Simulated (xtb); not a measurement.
diethyl ether (C$_{4}$H$_{10}$O), singlet, at a GFN2-xTB geometry. Base run: GFN2-xTB (xtb).

Here is a job for xtb.
```
$ xtb mol.xyz --gfn 2 --json

# file mol.xyz
15

C      2.31099308     0.42947687    -0.10128155
C      0.80676931     0.65277486    -0.11329295
O      0.18012005    -0.51769505     0.36600134
C     -1.20070496    -0.39678232     0.60942448
C     -2.05442706    -0.30045813    -0.65468708
H      2.64565363     0.21459523     0.90971363
H      2.56088994    -0.41747000    -0.73389738
H      2.82210012     1.31514652    -0.46862766
H      0.54182713     1.50676941     0.53119730
H      0.47267038     0.88141791    -1.13611301
H     -1.39403805     0.47580067     1.25400926
H     -1.46353949    -1.30328974     1.16144758
H     -3.10574212    -0.36144243    -0.38710070
H     -1.81234563    -1.12013823    -1.32655824
H     -1.88421869     0.64010331    -1.17305903
```

Each row names what was changed in the base input (with any setting that the change needs).

```
change         ΔE vs base (kcal/mol)  HOMO-LUMO gap (eV)  dipole (D)  G_solv (kcal/mol)  SCF cycles
-------------  ---------------------  ------------------  ----------  -----------------  ----------
base                           0.000               11.58        1.42                  -           9
file = coord                   0.000               11.58        1.42                  -           9
alpb = ether                   -4.93               11.60        1.48              -5.05           9
etemp = 3000                   0.000               11.58        1.42                  -           9
alpb = ch2cl2                  -5.10               11.59        1.51              -5.18          10
gbsa = thf                     -3.74               11.59        1.41              -3.76           9
etemp = 1000                   0.000               11.58        1.42                  -           9
```

ALPB and GBSA are two models with their own fitted parameters for each solvent, which aren't always the measured dielectric constant.
